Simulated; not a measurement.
Reaction (redistribution): `CNB(F)[SiH2]Cl` + `C[SiH2]P` → `CNB(F)[SiH3]` + `P[SiH2]CCl`

Program: an electronic-structure code. Geometries: PBE0-D4/def2-TZVP. ΔE: electronic, gas phase. CCSD(T)/CBS is the MP2 limit (def2-TZVPP, def2-QZVPP) plus CCSD(T) − MP2 in def2-TZVPP, frozen cores. DFT in def2-TZVPP. B3LYP here is the variant with VWN-RPA as its local correlation; programs differ in this. One conformer a species, not always the lowest.

`CNB(F)[SiH2]Cl`:

Z-matrix (Å, degrees):
```
C
N 1 1.447
H 1 1.093 2 111.2
H 1 1.093 2 111.2 3 120.8
H 1 1.089 2 109.3 3 -119.6
B 2 1.385 1 126.8 3 119.7
H 2 1.009 1 115.4 3 -60.3
Si 6 2.024 2 120.3 1 179.9
F 6 1.345 2 119.8 1 -0.0
Cl 8 2.080 6 107.4 2 0.2
H 8 1.486 6 113.6 2 -117.8
H 8 1.486 6 113.6 2 118.2
```

`C[SiH2]P`:

Z-matrix (Å, degrees):
```
C
Si 1 1.871
H 1 1.092 2 110.9
H 1 1.093 2 110.6 3 119.8
H 1 1.092 2 110.8 3 -120.1
P 2 2.258 1 109.3 3 62.8
H 2 1.489 1 110.5 3 179.8
H 2 1.489 1 110.2 3 -61.1
H 6 1.421 2 93.9 1 -75.8
H 6 1.421 2 94.0 1 -169.5
```

`CNB(F)[SiH3]`:

Z-matrix (Å, degrees):
```
C
N 1 1.443
H 1 1.094 2 111.5
H 1 1.089 2 109.6 3 119.5
H 1 1.094 2 111.4 3 -121.0
B 2 1.390 1 128.7 3 -119.3
H 2 1.011 1 114.5 3 60.6
Si 6 2.032 2 126.8 1 -0.0
F 6 1.349 2 116.6 1 180.0
H 8 1.490 6 109.9 2 -120.1
H 8 1.490 6 109.9 2 121.6
H 8 1.490 6 113.8 2 0.7
```

`P[SiH2]CCl`:

Cartesian coordinates in Å:
```
P -1.195 1.521 1.006
Si -0.827 -0.352 -0.179
C 0.997 -0.777 -0.422
Cl 1.827 0.518 -1.326
H -0.194 2.250 0.311
H -0.314 1.129 2.051
H -1.457 -0.203 -1.516
H -1.463 -1.491 0.540
H 1.515 -0.897 0.530
H 1.112 -1.699 -0.995
```

| level | ΔE (kcal/mol) | difference from CCSD(T)/CBS |
| --- | --- | --- |
| PBE-D4 | 40.9 | -1.8 |
| r2SCAN-D4 | 43.5 | 0.8 |
| B3LYP-D4 | 42.0 | -0.7 |
| B2PLYP | 43.0 | 0.3 |
| PBE | 41.2 | -1.5 |
| r2SCAN | 43.6 | 0.9 |
| PBE0 | 42.6 | -0.1 |
| B3LYP | 42.5 | -0.2 |
| HF/def2-TZVPP | 44.6 | 1.9 |
| MP2/def2-TZVPP | 43.8 | 1.1 |
| SCS-MP2/def2-TZVPP | 42.9 | 0.2 |
| HF/def2-QZVPP | 44.7 | 2.0 |
| MP2/def2-QZVPP | 44.1 | 1.4 |
| SCS-MP2/def2-QZVPP | 43.3 | 0.6 |
| MP2/CBS(def2) | 44.4 | 1.7 |
| CCSD/CBS(def2) | 43.2 | 0.5 |
| CCSD(T)/CBS | 42.7 | 0 |

Largest T1 diagnostic among the species: 0.013.

In def2-TZVPP, CCSD(T) changes the Hartree–Fock value by −2.5 kcal/mol (the triples alone add −0.5 kcal/mol) and MP2 changes it by −0.9 kcal/mol. From PBE to PBE0 (25 % exact exchange), in def2-TZVPP and without D4, ΔE moves by +1.4 kcal/mol.

CCSD(T)/CBS has its own doubt, a few kJ/mol and more with outer-core shells, so smaller differences from it don't rank the levels.

Wall times of runs on species here (10 to 12 atoms): PBE-D4/def2-TZVPP single point (4 runs), 2.2 to 4.2 s each on 2 to 4 threads, plus one NVIDIA H100 GPU for one of the runs; B3LYP-D4/def2-TZVPP single point (4 runs), 4 to 8.5 s each on 2 to 4 threads, plus one NVIDIA H100 GPU for one of the runs; PBE0-D4/def2-TZVP relaxation (4 runs), 15 to 76 s each on 2 to 4 threads, plus one NVIDIA H100 GPU for one of the runs; PBE0-D4/def2-TZVP vibrational analysis (2 runs), 1.9 to 3.4 min each on 2 threads. They ran on various AMD EPYC and Arm Neoverse processors. The hosts and some GPUs were shared with other jobs. The program was a development build.
